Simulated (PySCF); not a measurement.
Structure problem from calculated spectra and properties.

Elements present: C, H, N and Si. Monoisotopic mass: 145.0743 u.

| Property | Result |
| --- | --- |
| Valence photoelectron | vertical ionisation energy: 8.33 eV [ΔSCF PBE0/def2-SVPD] |
| UV, first state | lowest singlet excitation: 5.75 eV (216 nm, f = 0.005) [TDDFT PBE0/def2-SVPD] |
| XPS | Si2p3/2 106.4 (×2), C1s 290.1 (×2), C1s 290.3, C1s 290.6, C1s 291.3, N1s 403.5, Si1s 1846.3 (×2) eV [ΔSCF SCAN, pcX-2 on the ionised atom, pcseg-1 elsewhere, spin-free X2C, 2p3/2 from a spin–orbit splitting computed afterwards within the 2p shell] |
| Rotational structure | rotational constants A, B, C: 2.593, 0.824, 0.680 GHz [PBE0-D3(BJ)/def2-SVP] |
| Dipole | 0.23 D [PBE0/def2-SVPD] |
| 13C NMR | chemical shifts (computed TMS as zero) by class: 49.6 (1 C), 28.1 (1 C), 13.4 (1 C), 7.8 (2 C) ppm [GIAO B97-2/pcSseg-1] |

Electronic properties: PySCF, gas phase, density fitting. Levels stand in brackets. Geometry: PBE0-D3(BJ)/def2-SVP, one conformer, isolated molecule. Each NMR value is the plain mean over a class of atoms that symmetry, rotation or inversion makes alike.

Q: Which formula fits the mass and the elements?

A: C5H15NSi2 (calculated 145.0743). No other formula that holds each of these elements comes within 0.0003 u with a fitting electron parity and a possible valence count.

Q: Propose a structure and show how it fits.

A: Numbering: `[CH3:1][CH2:2][CH2:3][N:4]1[SiH2:5][CH2:6][CH2:7][SiH2:8]1`. Its formula, C5H15NSi2, gives 1 degree of unsaturation: 1 ring and 0 π bonds in the structure found. 5 carbons fall into 4 classes; from least to most shielded: chain sp3 carbon bound to nitrogen [C3] (49.6 ppm), chain CH2 carbon [C2] (28.1 ppm), methyl carbon [C1] (13.4 ppm), ring sp3 carbon bound to silicon [C6/C7] (7.8 ppm, 2 C). The core levels belong to: Si2p3/2 106.4 eV, SiH2 silicon [Si5/Si8]; C1s 290.1 eV, sp3 carbon bound to silicon [C6/C7]; C1s 290.3 eV, chain CH2 carbon [C2]; C1s 290.6 eV, methyl carbon [C1]; C1s 291.3 eV, sp3 carbon bound to nitrogen [C3]; N1s 403.5 eV, nitrogen bridging silicon atoms [N4]; Si1s 1846.3 eV, SiH2 silicon [Si5/Si8]. One atom of each topological class was ionised and stands for its class. The first electron is taken from the HOMO, whose largest Löwdin shares are 0.49 on the nitrogen bridging silicon atoms, 0.08 on each of 2 atoms of one kind (SiH2 silicon) and 0.07 on the sp3 carbon bound to nitrogen. The optimised geometry has point group C1 and is an asymmetric top. Structure: `CCCN1[SiH2]CC[SiH2]1`. Computed isomers that give other values at the same levels: `CN(C)[Si@H]1CCC[SiH2]1` (core binding energies: Si2p3/2 105.8, Si2p3/2 105.9, C1s 289.7, C1s 289.8, C1s 290.5, C1s 291.3 (×2), N1s 404.0, Si1s 1845.5, Si1s 1845.7 eV); `CN(C)[C@H]1CC[SiH2][SiH2]1` (core binding energies: Si2p3/2 105.9, Si2p3/2 106.0, C1s 290.0, C1s 290.3, C1s 290.5, C1s 291.1 (×2), N1s 404.4, Si1s 1845.5, Si1s 1845.7 eV); `CCC[C@@H]1C[SiH2]N[SiH2]1` (core binding energies: Si2p3/2 106.4, Si2p3/2 106.5, C1s 289.9, C1s 289.9, C1s 290.3, C1s 290.4, C1s 290.5, N1s 403.8, Si1s 1846.3, Si1s 1846.4 eV). The assignments are read from this structure; whether some other isomer fits the data as well wasn't checked.

Timing: 7 timed runs behind this (inputs of 23 atoms) took 39 s to 7 min of wall time each (median 2.7 min), on one thread of various Arm Neoverse and Intel Xeon processors. For example: B97-2/pcSseg-1 NMR shielding, 39 s; TDDFT PBE0/def2-SVPD, 2.7 min; PBE0-D3(BJ)/def2-SVP geometry optimisation, 2.7 min. The times give a sense of scale, and aren't a controlled comparison. The hosts were shared with other jobs, which can slow a run.
